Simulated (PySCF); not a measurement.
A GIAO shielding run with PySCF 2.14 (density fitting, non-relativistic, gas phase) on SMILES C#C[C@@H](C)[Si@H](C=O)[SiH2]P, C5H11OPSi2:

```
$ OMP_NUM_THREADS=1 python probes_run.py task.json out

{"job": {"kind": "nmr", "xc": "PBE0", "basis": "pcSseg-1"}, "charge": 0, "multiplicity": 1}
C     -2.460965    -2.212554     0.598421
C     -1.986212    -1.246079     0.075197
C     -1.432904    -0.051072    -0.519194
C     -2.441892     1.097982    -0.419485
Si     0.245075     0.362542     0.335623
C      1.035757     1.815851    -0.654908
O      2.177445     2.151397    -0.451787
Si     1.813145    -1.365774     0.351613
P      3.943732    -0.697694     0.477949
H     -2.882588    -3.066066     1.038394
H     -1.251868    -0.264668    -1.580098
H     -2.036299     2.005475    -0.861317
H     -2.685141     1.299237     0.620990
H     -3.363971     0.842460    -0.939266
H     -0.062742     0.966028     1.645852
H      0.462684     2.338809    -1.451668
H      1.604041    -2.258547     1.497881
H      1.731183    -2.190455    -0.863942
H      3.744353     0.162723     1.541669
H      3.842018     0.321086    -0.444961
```

Hardware: 1 thread of an Arm Neoverse N1, shared host. The job also computes population analyses, field gradients.

(1) How large is the calculation?

(2) How long does it take, and how much memory does it need?

## Answers

(1) 92 electrons, 229 basis functions and 1257 auxiliary functions.

(2) 97 s of wall time, with 15 SCF cycles and 5 response iterations; peak memory 0.97 GiB. Times on a shared host scatter by some tens of per cent.
